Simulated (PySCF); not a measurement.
Dipole moment (D) of eight silicon and germanium compounds: PBE beside HF, computed with PySCF for isolated molecules in the bases named; differences from unrounded values. The eight are the first of their class met in an unordered collection, after screening for sound electronic states; none was chosen by its value, except that the dipole had to exceed 0.05 D. Each molecule has one DFT geometry for both levels.

```tsv
molecule	basis	HF	PBE	difference
3-silylpropanenitrile (C3H7NSi), SMILES N#CCC[SiH3]	def2-TZVP	4.29	4.00	-0.30
F2H6Si3, SMILES [Si](F)([SiH3])(F)[SiH3]	def2-TZVP	2.03	1.67	-0.36
Si(CF3)(H)2(Me) (C2H5F3Si), SMILES C[SiH2]C(F)(F)F	def2-TZVP	2.96	(withheld)	(withheld)
C4H5ClSi, SMILES C#C[SiH2]C(=C)Cl	def2-TZVP	2.39	1.82	-0.57
C4H9ClSi, SMILES [SiH3]C[C@H]1[C@H](C1)Cl	def2-TZVP	1.65	(withheld)	(withheld)
Si(F)(Cl)(Me)2 (C₂H₆ClFSi), SMILES C[Si](C)(F)Cl	def2-TZVP	2.61	2.40	-0.21
Ge(H)2(Cl)(vinyl) (C2H5ClGe), SMILES C=[CH][GeH2][Cl]	def2-TZVP	2.41	2.17	-0.24
Si(Cl)2(Me)(NH2) (CH5Cl2NSi), SMILES C[Si](Cl)(N)Cl	def2-TZVP	2.59	(withheld)	(withheld)
```

Task: Fill in the missing entries. (The exact figures need the calculation; the answer reports its results.)

Result: 
- Si(Cl)2(Me)(NH2) (CH5Cl2NSi), SMILES C[Si](Cl)(N)Cl, PBE: 2.48
- Si(Cl)2(Me)(NH2) (CH5Cl2NSi), SMILES C[Si](Cl)(N)Cl, difference: -0.12
- Si(CF3)(H)2(Me) (C2H5F3Si), SMILES C[SiH2]C(F)(F)F, PBE: 2.41
- Si(CF3)(H)2(Me) (C2H5F3Si), SMILES C[SiH2]C(F)(F)F, difference: -0.55
- C4H9ClSi, SMILES [SiH3]C[C@H]1[C@H](C1)Cl, PBE: 1.39
- C4H9ClSi, SMILES [SiH3]C[C@H]1[C@H](C1)Cl, difference: -0.27

PBE lies below HF in 8 and above it in 0 of the eight; the mean signed difference is -0.33 and the largest -0.57 D.
